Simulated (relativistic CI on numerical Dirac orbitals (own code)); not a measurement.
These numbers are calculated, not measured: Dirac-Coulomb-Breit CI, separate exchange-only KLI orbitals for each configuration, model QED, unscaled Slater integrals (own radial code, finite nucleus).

The strongest absorption lines from the ground level of an ion, among the configurations computed and to levels below about 4040 eV (vacuum wavelength in Å, gf): 4.0223 (0.00041), 5.5085 (0.00025), 9.3510 (1.3), 9.9454 (0.14).

Q: Which ion is it?
A. Pa79+
B. Pa77+
C. Au65+
D. Pa75+

A: B. Pa77+ has 14 electrons and the ground level 3s2 3p2 3P_0; the strongest line goes to 3s2 3p 3d 3D°_1. The pattern of lines fixes the number of electrons, and along that sequence the line energies rise steadily with the charge (about as its square where n changes within one kind of shell, about linearly where n is kept but much faster in heavy ions where fine structure, which grows about as Z⁴, sets the gap, and irregularly where shells cross), which fixes Z. Configurations outside the model, such as inner-shell arrays, can give stronger lines. At this charge energies of transitions that change n are usually good to better than 1 %, and those within a shell (Δn = 0) to a few per cent.

LS names give the leading component of a level, which can be under half, so a name can repeat, a term be missing and a line seem to break the LS rules.

The calculation behind this took 1.2 s of wall time on one thread (processor not recorded).
